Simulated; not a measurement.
Input:

Input:
```yaml
crystal:
  periodic: [false, false, false]
  atoms:
    - {symbol: Hg, position_ang: [-0.00000000, -0.00000000, -1.87332638]}
    - {symbol: Hg, position_ang: [0.00000000, 0.00000000, 1.87332638]}
basis:
  gaussian:
    orbitals: def2-TZVP
hamiltonian:
  xc: b3lyp
  dispersion: d3bj
phonons: {temperatures: {t_min: 298.15, t_max: 298.15, t_step: 100}}
```

Question: Predict the final energy.

Answer: -307.16181 Eh (B3LYP-D3(BJ)/def2-TZVP). The basis has 86 functions.
